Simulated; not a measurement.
Ds0.25+, 109.75 electrons, occupied as [Rn] 5f14 6d(up 5, down 3.75) 7s1 (fractional occupations, a model configuration).

Method: scalar-relativistic Kohn-Sham, BLYP, spin-polarised, spherical densities, point nucleus; open shells are filled with parallel spins first (spin-orbit coupling, left out, can overturn this in heavy ions); computed with a radial shooting solver on a logarithmic mesh with Libxc functionals.

Energy parts (hartree):
total: -44803.3528
kinetic: 59349.7075
electron-nucleus: -119511.1219
Hartree: 16020.6976
exchange-correlation: -662.6360

Orbitals (lengths in bohr, moments of r in powers of bohr; r(90%) holds 90 % of the orbital's charge):
| orbital | occ. | eigenvalue (hartree) | <r> | r(90%) | <r^2> | <r^4> |
|---|---|---|---|---|---|---|
| 1s up | 1 | -6771.041 | 0.01007 | 0.0192 | 0.0001479 | 6.829e-08 |
| 1s down | 1 | -6771.040 | 0.01007 | 0.0192 | 0.0001479 | 6.829e-08 |
| 2s up | 1 | -1366.370 | 0.04236 | 0.0670 | 0.002160 | 8.429e-06 |
| 2s down | 1 | -1366.368 | 0.04236 | 0.0670 | 0.002160 | 8.429e-06 |
| 2p up | 3 | -1032.150 | 0.04256 | 0.0700 | 0.002233 | 0.00001010 |
| 2p down | 3 | -1032.149 | 0.04256 | 0.0700 | 0.002233 | 0.00001010 |
| 3s up | 1 | -363.9316 | 0.1106 | 0.163 | 0.01406 | 0.0003006 |
| 3s down | 1 | -363.9308 | 0.1106 | 0.163 | 0.01406 | 0.0003006 |
| 3p up | 3 | -274.7258 | 0.1202 | 0.180 | 0.01680 | 0.0004422 |
| 3p down | 3 | -274.7250 | 0.1202 | 0.180 | 0.01680 | 0.0004422 |
| 3d up | 5 | -220.0109 | 0.1107 | 0.171 | 0.01431 | 0.0003551 |
| 3d down | 5 | -220.0096 | 0.1107 | 0.171 | 0.01431 | 0.0003551 |
| 4s up | 1 | -102.6793 | 0.2361 | 0.338 | 0.06297 | 0.005648 |
| 4s down | 1 | -102.6777 | 0.2361 | 0.338 | 0.06297 | 0.005648 |
| 4p up | 3 | -73.87839 | 0.2647 | 0.381 | 0.07957 | 0.009141 |
| 4p down | 3 | -73.87692 | 0.2647 | 0.381 | 0.07957 | 0.009141 |
| 4d up | 5 | -53.05070 | 0.2734 | 0.402 | 0.08583 | 0.01113 |
| 4d down | 5 | -53.04900 | 0.2734 | 0.402 | 0.08583 | 0.01113 |
| 4f up | 7 | -33.41207 | 0.2601 | 0.396 | 0.07806 | 0.01027 |
| 4f down | 7 | -33.41044 | 0.2601 | 0.396 | 0.07805 | 0.01027 |
| 5s up | 1 | -26.00843 | 0.4680 | 0.658 | 0.2449 | 0.08319 |
| 5s down | 1 | -26.00507 | 0.4680 | 0.658 | 0.2449 | 0.08319 |
| 5p up | 3 | -16.50540 | 0.5419 | 0.767 | 0.3295 | 0.1528 |
| 5p down | 3 | -16.50227 | 0.5419 | 0.767 | 0.3294 | 0.1528 |
| 5d up | 5 | -8.99951 | 0.6138 | 0.885 | 0.4267 | 0.2676 |
| 5d down | 5 | -8.99614 | 0.6137 | 0.885 | 0.4266 | 0.2673 |
| 5f up | 7 | -2.12499 | 0.7528 | 1.14 | 0.6625 | 0.7575 |
| 5f down | 7 | -2.11897 | 0.7517 | 1.14 | 0.6602 | 0.7498 |
| 6s up | 1 | -4.47692 | 0.9709 | 1.37 | 1.051 | 1.556 |
| 6s down | 1 | -4.46554 | 0.9696 | 1.37 | 1.048 | 1.546 |
| 6p up | 3 | -2.02625 | 1.231 | 1.76 | 1.700 | 4.256 |
| 6p down | 3 | -2.00419 | 1.227 | 1.76 | 1.689 | 4.197 |
| 6d up | 5 | -0.30071 | 1.915 | 2.96 | 4.333 | 35.46 |
| 6d down | 3.75 | -0.26590 | 1.926 | 3.00 | 4.412 | 38.07 |
| 7s up | 1 | -0.38367 | 2.581 | 3.79 | 7.549 | 89.64 |
| 7s down | 0 | -0.34888 | 2.627 | 3.89 | 7.859 | 99.08 |

The highest occupied level is 6d down at -7.235 eV. The configuration is held as typed, so some empty levels lie below it. Summed over all electrons, <r^2> = 76.86 bohr^2, which gives a Langevin (diamagnetic) susceptibility term of -60.9 x 10^-6 cm^3/mol. Spin moment in Bohr magnetons: 2.25.

Cost: the run behind this needed 0.33 s on one thread (processor not recorded).
